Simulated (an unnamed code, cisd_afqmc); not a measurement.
System: CH$_{3}$BO, charge 0, singlet. CH3BO (SMILES B.[C-]#[O+]).
B3LYP-D3(BJ)/def2-TZVP minimum from the unnamed code:
```xyz
6

B     -1.2707    -0.1095    -0.3964
H     -1.8577    -0.5366     0.5673
H     -1.5942     1.0112    -0.7049
H     -1.2378    -0.8787    -1.3254
O      1.2490     0.1076     0.3896
C      0.1752     0.0151     0.0546
```
Charge 0, spin multiplicity 1.

Atomisation energy term by term, kcal/mol (programs: unnamed code, cisd_afqmc). Open shells are spin-unrestricted; no spin-orbit coupling. Correlated methods leave the cores frozen. Rows without X2C or -DK are non-relativistic. AFQMC is phaseless with a CISD trial state; ± is one standard error, without the phaseless bias. Outlying blocks are dropped, and bars are widened where a walk drifts. Over all cases where full CI ran beside it in this data, AFQMC minus full CI had a median of +0.1 mEh and passed +0.4 mEh in a tenth of the cases. CBS(X,Y): correlation extrapolated as X^-3, Hartree-Fock from the larger set (Q,5: extrapolated as (X+1)exp(-9√X)). A bracket is a step between two methods taken in the basis named. 'core' is core correlation in cc-pwCVTZ, 'X2C' scalar relativity in cc-pVTZ-DK, both at CCSD(T). For partners of very few electrons the exact lower level stands in for a higher one.

```
term                               basis  kcal/mol
------------------  --------------------  --------
Hartree-Fock        CBS(cc-pVQZ,cc-pV5Z)    413.35
CCSD correlation    CBS(cc-pVQZ,cc-pV5Z)    138.76
(T)                 CBS(cc-pVQZ,cc-pV5Z)     11.73
CCSDT(Q) - CCSD(T)               cc-pVTZ      0.48
core correlation               cc-pwCVTZ      2.74
scalar relativity        X2C, cc-pVTZ-DK     -0.30
sum: De                                      566.8
```

The step beyond CCSD(T) by other levels: AFQMC/CISD in cc-pVDZ 0.57 ± 0.27; CCSDT(Q) in cc-pVDZ 0.84 kcal/mol.
